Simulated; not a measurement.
Al₅N₅, relaxed as a singlet with RKS B3LYP-D4/def2-SVP, starting from the GFN1-xTB geometry. Force threshold 0.02 eV/Å.

The structure comes from a short search, and lower isomers may exist.

Start:

```tsv
atom	x (Å)	y (Å)	z (Å)
Al1	0.4394	-0.4904	1.8890
Al2	-0.0661	1.9349	0.3750
Al3	0.0135	-0.9521	-2.3439
Al4	-1.7537	-1.6291	0.8183
Al5	1.8778	0.0501	-0.6799
N6	-0.1706	0.8137	-1.2737
N7	-0.0086	-1.2568	-0.2733
N8	-1.2859	0.3892	0.7125
N9	1.4917	1.1604	1.0820
N10	-0.5376	-0.0199	-0.3061
```

(1) Estimate the energy that the relaxation releases and the steps that it takes.

(2) Does the start keep its bonding and symmetry?

(3) Predict the relaxed structure.

## Answers

(1) 3.57 eV, in 24 steps; 90 s on 4 threads of Arm Neoverse V2 on a shared host. No frequencies were taken in this run, so the end may be a saddle point.

(2) By distances, no bond broke or formed, bridged metal pairs apart. The bond that changes most is Al5–N9, from 2.12 to 1.87 Å (atoms count from 1). Metal–metal contacts that move far: Al1–Al4 2.69 to 5.90 Å, Al3–Al5 2.69 to 5.90 Å. The end is the same structure that another start reached. Point group Cs at the start, C2v at the end, both within 0.05 Å; within 0.015 Å the end is Cs.

(3) 
```tsv
atom	x (Å)	y (Å)	z (Å)
Al1	1.799	1.094	3.183
Al2	0.598	0.329	0.406
Al3	-0.797	-0.613	-3.118
Al4	-2.893	-1.409	0.619
Al5	3.398	1.705	0.327
N6	0.052	-0.052	-1.326
N7	-2.002	-1.077	-1.352
N8	-1.057	-0.473	0.651
N9	1.952	1.055	1.319
N10	-1.051	-0.558	-0.708
```
Bond lengths (bridged metal pairs left out): 10 × Al–N 1.79 to 2.19 Å; 3 × N–N 1.26 to 1.36 Å.
